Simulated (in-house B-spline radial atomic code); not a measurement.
Ionising the californium ion Cf²¹⁺ with different functionals

Computed with a radial B-spline atomic code at the basis-set limit: scalar-relativistic (spin-free X2C) Hamiltonian, Fermi nucleus of rms radius 5.84348 fm, spin-polarised at highest spin, spherical fractional occupations for the functionals. The ionisation energy is the difference of two self-consistent energies, [Xe] 4f14 5d9 → [Xe] 4f14 5d8, without Breit or QED terms; ε is the level of the shell that loses the electron (its least bound occupied spin orbital). There is no spin-orbit coupling in this Hamiltonian.

Hybrids are left out here: with spherical fractional occupations of an open shell their exact exchange keeps a self-interaction that integer-occupation calculations don't have.

| method | rung | ΔSCF (eV) | -ε(5d) (eV) |
| --- | --- | --- | --- |
| LDA PW92 | LDA | 573.22 | 557.81 |
| PBE | GGA | 572.97 | 557.63 |
| RPBE | GGA | ? | ? |
| BLYP | GGA | ? | ? |

**Question.** What does RPBE give?

**Answer.** ΔSCF 572.96 eV, and -ε(5d) = 557.62 eV.

**Question.** What does BLYP give?

**Answer.** ΔSCF 572.55 eV, and -ε(5d) = 557.20 eV.

**Question.** How do they compare with the NIST value?

**Answer.** NIST lists 566 eV ± 4 (tabulated theory, ground level to ground level). Errors run from +6.55 to +7.22 eV; all lie within about twice that uncertainty, so the table can't rank the methods.

Timing: 4 timed runs behind this took 0.24 to 0.31 s of wall time each, on one thread (processor not recorded).
